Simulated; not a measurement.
# Nudged elastic band run: Cl2F2H2OZr

input.yaml

```yaml
crystal:
  periodic: [false, false, false]
  atoms:
    - { symbol: Zr, position_ang: [0.055092, 0.020405, 0.080817] }
    - { symbol: Cl, position_ang: [0.061126, -0.178592, 2.549285] }
    - { symbol: Cl, position_ang: [2.089013, -0.230154, -1.124638] }
    - { symbol: O, position_ang: [-1.153774, 1.27968, -0.690706] }
    - { symbol: H, position_ang: [-1.748717, 1.883322, -1.161407] }
    - { symbol: F, position_ang: [-0.797591, -1.653001, -0.273733] }
    - { symbol: F, position_ang: [1.131636, 1.955409, 1.080201] }
    - { symbol: H, position_ang: [0.967716, 1.574231, 1.96108] }
basis:
  gaussian: { orbitals: def2-SVP }
hamiltonian:
  xc: blyp
  dispersion: d4
neb:
  order_check: false
  images: 5
  f_tol: 0.05
  max_iterations: 60
  final_atoms:
    - { symbol: Zr, position_ang: [0.45892466, 0.20582195, -0.26324969] }
    - { symbol: Cl, position_ang: [-0.79435139, 0.73430606, 2.75430317] }
    - { symbol: Cl, position_ang: [1.7784331, -0.06571248, -2.22167988] }
    - { symbol: O, position_ang: [-1.03281226, 1.29518354, -0.76554185] }
    - { symbol: H, position_ang: [-1.84539096, 1.79042507, -0.94577737] }
    - { symbol: F, position_ang: [-0.04171101, -1.5740474, 0.25223564] }
    - { symbol: F, position_ang: [1.65103062, 1.08830206, 1.00472731] }
    - { symbol: H, position_ang: [0.43037825, 1.1770212, 2.60588167] }
  initial_path:
    images:
      - { positions_ang: [[0.055092, 0.020405, 0.080817], [0.061126, -0.178592, 2.549285], [2.089013, -0.230154, -1.124638], [-1.153774, 1.27968, -0.690706], [-1.748717, 1.883322, -1.161407], [-0.797591, -1.653001, -0.273733], [1.131636, 1.955409, 1.080201], [0.967716, 1.574231, 1.96108]] }
      - { positions_ang: [[0.03182455, 0.01172255, 0.05898177], [0.05468026, -0.0986689, 2.66084901], [2.17415457, -0.17414906, -1.0395677], [-1.09501027, 1.41375686, -0.69202244], [-1.81342756, 1.74255436, -1.07193813], [-0.85985785, -1.64251891, -0.37834129], [1.16175567, 1.9019701, 0.94288202], [0.95038164, 1.49663299, 1.94005578]] }
      - { positions_ang: [[0.00855709, 0.0030401, 0.03714654], [0.04823451, -0.0187458, 2.77241301], [2.25929614, -0.11814412, -0.9544974], [-1.03624654, 1.54783373, -0.69333887], [-1.87813812, 1.60178673, -0.98246927], [-0.92212471, -1.63203683, -0.48294959], [1.19187533, 1.8485312, 0.80556303], [0.93304728, 1.41903499, 1.91903155]] }
      - { positions_ang: [[-0.01471036, -0.00564235, 0.0153113], [0.04178877, 0.06117729, 2.88397702], [2.34443772, -0.06213918, -0.8694271], [-0.97748281, 1.68191059, -0.69465531], [-1.94284868, 1.46101909, -0.8930004], [-0.98439156, -1.62155474, -0.58755788], [1.221995, 1.7950923, 0.66824405], [0.91571292, 1.34143698, 1.89800733]] }
      - { positions_ang: [[0.14316798, 0.06484575, -0.07754236], [-0.23692462, 0.28555355, 2.8407524], [2.15576951, -0.06333028, -1.32017803], [-0.99592596, 1.55300158, -0.71828415], [-1.91036277, 1.57082109, -0.91059272], [-0.67016471, -1.60571896, -0.30762671], [1.36500687, 1.55949555, 0.78040513], [0.7539347, 1.28663172, 2.13396544]] }
      - { positions_ang: [[0.30104632, 0.13533385, -0.17039603], [-0.515638, 0.50992981, 2.79752779], [1.96710131, -0.06452138, -1.77092896], [-1.01436911, 1.42409256, -0.741913], [-1.87787687, 1.68062308, -0.92818505], [-0.35593786, -1.58988318, -0.02769554], [1.50801874, 1.3238988, 0.89256622], [0.59215647, 1.23182646, 2.36992356]] }
      - { positions_ang: [[0.45892466, 0.20582195, -0.26324969], [-0.79435139, 0.73430606, 2.75430317], [1.7784331, -0.06571248, -2.22167988], [-1.03281226, 1.29518354, -0.76554185], [-1.84539096, 1.79042507, -0.94577737], [-0.04171101, -1.5740474, 0.25223564], [1.65103062, 1.08830206, 1.00472731], [0.43037825, 1.1770212, 2.60588167]] }
```

Launched with:

```bash
$ dft run input.yaml --threads 4 --pin off --max-ram 5120MiB --backend cpu --events-out ev --progress --plain --runs-dir out
```

Output, in part (warnings, iteration lines, the closing report on the highest movable image, with atoms numbered from 0):

```
NEB end point (image 0): max|allowed force component| = 1.535e-2 eV/Å (the criterion of neb.relax_end_points is 1.000e-2)
NEB end point (image 6): max|allowed force component| = 1.286e-2 eV/Å (the criterion of neb.relax_end_points is 1.000e-2)
NEB iter   1: max|band force component| = 6.153e0 eV/Å  barrier→ = 2.2448 eV  barrier← = 2.3086 eV  Δτ_max = 0.2000 Å  (215 SCF iters)
NEB iter   2: max|band force component| = 2.209e0 eV/Å  barrier→ = 0.8767 eV  barrier← = 0.9404 eV  Δτ_max = 0.2000 Å  (180 SCF iters)
NEB iter   3: max|band force component| = 1.577e0 eV/Å  barrier→ = 0.5346 eV  barrier← = 0.5983 eV  Δτ_max = 0.1998 Å  (173 SCF iters)
NEB iter   4: max|band force component| = 1.115e0 eV/Å  barrier→ = 0.3593 eV  barrier← = 0.4231 eV  Δτ_max = 0.1972 Å  (171 SCF iters)
NEB iter   5: max|band force component| = 7.268e-1 eV/Å  barrier→ = 0.2727 eV  barrier← = 0.3365 eV  Δτ_max = 0.1973 Å  (174 SCF iters)
NEB iter   6: max|band force component| = 4.124e-1 eV/Å  barrier→ = 0.1771 eV  barrier← = 0.2408 eV  CI = image 2  Δτ_max = 0.0978 Å  (169 SCF iters)
NEB iter   7: max|band force component| = 2.855e-1 eV/Å  barrier→ = 0.1734 eV  barrier← = 0.2372 eV  CI = image 2  Δτ_max = 0.1246 Å  (156 SCF iters)
NEB iter   8: max|band force component| = 2.960e-1 eV/Å  barrier→ = 0.2072 eV  barrier← = 0.2709 eV  CI = image 2  Δτ_max = 0.0530 Å  (160 SCF iters)
NEB iter   9: max|band force component| = 1.898e-1 eV/Å  barrier→ = 0.1992 eV  barrier← = 0.2629 eV  CI = image 2  Δτ_max = 0.0350 Å  (152 SCF iters)
NEB iter  10: max|band force component| = 1.319e-1 eV/Å  barrier→ = 0.1978 eV  barrier← = 0.2616 eV  CI = image 2  Δτ_max = 0.0540 Å  (150 SCF iters)
NEB iter  11: max|band force component| = 7.936e-2 eV/Å  barrier→ = 0.1965 eV  barrier← = 0.2603 eV  CI = image 2  Δτ_max = 0.0478 Å  (150 SCF iters)
NEB iter  12: max|band force component| = 1.019e-1 eV/Å  barrier→ = 0.1955 eV  barrier← = 0.2592 eV  CI = image 2  Δτ_max = 0.0242 Å  (151 SCF iters)
NEB iter  13: max|band force component| = 7.098e-2 eV/Å  barrier→ = 0.1946 eV  barrier← = 0.2583 eV  CI = image 2  Δτ_max = 0.0242 Å  (153 SCF iters)
NEB iter  14: max|band force component| = 4.682e-2 eV/Å  barrier→ = 0.1936 eV  barrier← = 0.2573 eV  CI = image 2  Δτ_max = 0.0128 Å  (150 SCF iters)
NEB iter  15: max|band force component| = 4.116e-2 eV/Å  barrier→ = 0.1930 eV  barrier← = 0.2567 eV  CI = image 2  Δτ_max = 0.0118 Å  (153 SCF iters)
NEB iter  16: max|band force component| = 4.683e-2 eV/Å  barrier→ = 0.1926 eV  barrier← = 0.2563 eV  CI = image 2  Δτ_max = 0.0000 Å  (63 SCF iters)
Total energy: -33832.91971484 eV, -1243.3368667437 hartree
Atom 0 at     0.213183     0.233408     0.012993 Å, force    -0.001936     0.005255     0.002660 eV/Å
Atom 1 at    -0.347950     0.321276     2.671225 Å, force    -0.005738    -0.001231     0.001361 eV/Å
Atom 2 at     1.911654    -0.011849    -1.633118 Å, force    -0.000205     0.000616    -0.000060 eV/Å
Atom 3 at    -1.143786     1.335601    -0.742601 Å, force    -0.001133    -0.017416    -0.009135 eV/Å
Atom 4 at    -1.882891     1.667182    -1.276771 Å, force     0.001910     0.010998     0.007437 eV/Å
Atom 5 at    -0.427978    -1.570491     0.058522 Å, force     0.001407    -0.000223     0.000230 eV/Å
Atom 6 at     1.480314     1.496504     1.182692 Å, force     0.002798     0.001671    -0.001953 eV/Å
Atom 7 at     0.801956     1.179667     2.147957 Å, force     0.002898     0.000330    -0.000539 eV/Å
Dipole moment:    -0.388214     0.377446    -0.061709 e Å
```

The run converged. The band force fell under the threshold earlier too, but the program's further tests of the path sent the band on. A vibrational analysis at the climbing image gives one clearly imaginary mode, 289i cm⁻¹: a first-order saddle point. The orbitals stay closed-shell, which can raise the energy where a bond breaks towards radicals; this wasn't checked here.

Final band (atoms are numbered from 1 in the order of the input):

```tsv
image	path coordinate (Å)	energy (eV)	Zr1–Cl2 (Å)	F7–H8 (Å)	Cl2–H8 (Å)
0	0.00	0.000	2.48	0.97	2.06
1	0.68	0.051	2.53	1.00	1.90
2	1.38	0.193	2.72	1.22	1.53
3	1.76	0.094	2.91	1.55	1.36
4	2.13	0.000	3.11	1.76	1.33
5	2.51	-0.049	3.24	1.92	1.31
6	2.88	-0.064	3.31	2.02	1.31
```

Run time: 120 s on 4 threads of Arm Neoverse V2 (shared host), peak memory 0.18 GiB.
